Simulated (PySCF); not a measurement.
Species: C9H7 (charge -1).
SMILES with atom numbers: `[cH:1]1[cH:2][cH:3][c:4]2[cH-:5][cH:6][cH:7][c:8]2[cH:9]1`

Definitions: NICS(0) = −σiso at the ring centroid; NICS(1) = −σiso and NICS(1)zz = −σzz at ±1 Å along the ring normal z. Level: GIAO PBE0/pcSseg-1 (PySCF, non-relativistic, gas phase) on the PBE0-D3(BJ)/def2-SVP geometry, one conformer.

Rings: 1. C1–C2–C3–C4–C8–C9; 2. C4–C5–C6–C7–C8.

| set | NICS(0) | NICS(1), two faces | NICS(1)zz, two faces |
| --- | --- | --- | --- |
| P | -9.3 | -11.0 / -11.0 | -27.4 / -27.4 |
| Q | -16.1 | -15.4 / -15.4 | -40.1 / -40.1 |

Problem. Which set (ppm) belongs to which ring?

Solution. P = 1, Q = 2.
- 1 (6-membered carbocycle; formal bonds all aromatic): mean NICS(1)zz -27.4 ppm, shielded. The ring is flat and has no four-coordinate atom; by the NICS criterion it is aromatic, though in fused rings the probe also feels the neighbouring ring.
- 2 (5-membered carbocycle; formal bonds all aromatic): mean NICS(1)zz -40.1 ppm, shielded. For a flat ring without four-coordinate atoms the NICS criterion counts such a value as aromatic, though in fused rings the probe also feels the neighbouring ring.

Problem. How do the rings differ in shape?

Solution. 
| ring | bond lengths (Å) | rms pucker (Å) | HOMA | nearest outside atom to a NICS(1) probe (Å) |
| --- | --- | --- | --- | --- |
| 1 | 1.416, 1.389, 1.410, 1.460, 1.410, 1.389 | 0.00 | 0.70 | hydrogen 2.69 |
| 2 | 1.417, 1.409, 1.409, 1.417, 1.460 | 0.00 | 0.60 | hydrogen 2.49 |

HOMA = 1 − mean of α(R − Ropt)² over the ring bonds, with Krygowski's 1993 parameters (CC: Ropt 1.388 Å, α 257.7 Å⁻²).

Timing: the PBE0/pcSseg-1 NMR shielding run behind this (16 atoms in its input) needed 37 s on one thread (processor not recorded).
